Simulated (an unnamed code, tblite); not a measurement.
Cost and result up the ladder for ScCl porphine (C20H12ClN4Sc) (38 atoms). Total charge 0; singlet. Geometry: PBE-D4/def2-SVP.

```csv
atom,x (Å),y (Å),z (Å)
C1,0.5191,1.3374,4.0817
C2,-0.3725,2.2920,3.6506
C3,-0.7052,1.9669,2.2783
C4,-1.5581,2.7177,1.4514
C5,-1.8435,2.4796,0.0961
C6,-2.6658,3.3248,-0.7457
C7,-2.6560,2.7663,-2.0026
C8,-1.8275,1.5799,-1.9288
C9,-1.5227,0.7356,-3.0101
C10,-0.6629,-0.3759,-2.9960
C11,-0.3095,-1.1739,-4.1527
C12,0.5821,-2.1284,-3.7215
C13,0.7734,-1.9137,-2.3014
C14,1.6414,-2.6527,-1.4796
C15,1.9123,-2.4260,-0.1194
C16,2.8769,-3.1602,0.6743
C17,2.8671,-2.6017,1.9312
C18,1.8964,-1.5263,1.9055
C19,1.6059,-0.6707,2.9819
C20,0.7310,0.4291,2.9729
N21,-0.0289,0.8281,1.8932
N22,1.3254,-1.4451,0.6525
N23,0.0013,-0.8497,-1.8839
N24,-1.3527,1.4237,-0.6433
H25,1.0042,1.2568,5.0620
H26,-0.7658,3.1519,4.2061
H27,-2.0256,3.6046,1.9037
H28,-3.1752,4.2377,-0.4137
H29,-3.1556,3.1289,-2.9091
H30,-1.9789,0.9917,-3.9775
H31,-0.6900,-1.0117,-5.1684
H32,1.0802,-2.9067,-4.3123
H33,2.1921,-3.4745,-1.9600
H34,3.4914,-3.9910,0.3067
H35,3.4718,-2.8821,2.8021
H36,2.1455,-0.8618,3.9210
Sc37,-0.5340,-0.4168,0.1809
Cl38,-2.2871,-1.7841,0.7740
```

The unnamed code on 2 threads of AMD EPYC 7R13 on a shared host and a share (18 GiB) of an NVIDIA H100 80GB HBM3; xTB runs through tblite. Times are rough, summed over both states, and most runs start from the orbitals of an earlier one. No level here is sound enough to serve as a yardstick. The other state is a doublet.

The xTB rows come from tblite. Single mean-field runs in def2-TZVP are fitted with def2-universal-jkfit. HOMO above LUMO, or a gap near zero within one spin, warns that the state may not be the lowest or that an electron is smeared out.

Raw xTB energies of ions are shifted by several eV.

```tsv
level	functions	wall time	vertical IE (eV)	remarks
GFN2-xTB	126	–	11.99	–
GFN1-xTB	138	–	12.71	–
PBE-D4/def2-TZVP	898	14 s	7.07	restricted SCF unstable in HF (singlet)
PBE0-D4/def2-TZVP	898	17 s	7.13	restricted SCF unstable in HF (singlet)
BLYP-D4/def2-TZVP (with forces)	898	19 s	6.93	gap within one spin near zero (+1 doublet), restricted SCF unstable in HF (singlet)
```
